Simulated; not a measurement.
Values are calculated unless marked as measured or tabulated.
Minus the highest occupied eigenvalue (eV) across the periodic table, ions of charge +3 in their NIST ground configurations, period by period with the f blocks last; some elements are not shown. Level of theory: scalar-relativistic Kohn-Sham, r2SCAN, spin-unpolarised, spherical densities, finite nucleus; meta-GGA in the generalised Kohn-Sham scheme; Fermi nuclear charge, rms radius of each element as measured or else 0.836 A^(1/3) + 0.57 fm (a radial shooting solver on a logarithmic mesh with Libxc functionals).

B 234.41  C 55.976  N 68.521  O 64.519  F 72.761  Ne 80.970
Mg 97.435  Al 105.74  Si 39.276  P 45.820  S 40.130  Cl 45.143  Ar 50.149
K 55.191  Ca 60.278  Sc 65.418  Ti 34.062  V 36.477  Cr 38.773  Mn 40.975  Fe 43.099  Co 45.157  Ni 47.158  Cu 49.107  Zn 51.012  Ga 52.875  Ge 40.184  As 44.730  Se 36.409  Br 40.055  Kr 43.636
Rb 47.188  Sr 50.731  Zr 27.655  Nb 30.211  Mo 32.644  Tc 35.000  Ru 37.301  Rh 39.561  Pd 41.788  Ag 43.989  Cd 46.169  In 48.332  Sn 35.595  Sb 39.038  Te 31.537  I 34.391  Xe 37.157
Cs 39.880  Ba 42.579  Lu 36.143  Hf 26.695  Ta 28.839  W 30.922  Re 32.961  Os 34.967  Ir 36.945  Pt 38.902  Au 40.844  Hg 42.774  Tl 44.696  Pb 37.261  Bi 40.164  Po 29.823  At 32.350  Rn 34.768
Fr 37.120  Ra 39.434  Lr 37.752  Rf 27.601  Db 27.041  Sg 28.910  Bh 30.735  Hs 33.249
La 45.263  Ce 27.965  Pr 29.166  Nd 30.216  Pm 31.142  Sm 31.963  Eu 32.692  Gd 33.339  Tb 33.914  Dy 34.423  Ho 34.871  Er 35.263  Tm 35.604  Yb 35.896
Ac 41.723  Th 22.011  Pa 23.673  U 25.201  Np 26.625  Pu 27.969  Am 29.243  Cm 30.459  Bk 31.623  Cf 32.741  Es 33.817  Fm 34.854  Md 35.854  No 36.820

Time and hardware: 102 timed runs behind this took 0.08 to 7.2 s of wall time each (median 0.16 s), on one thread (processor not recorded).
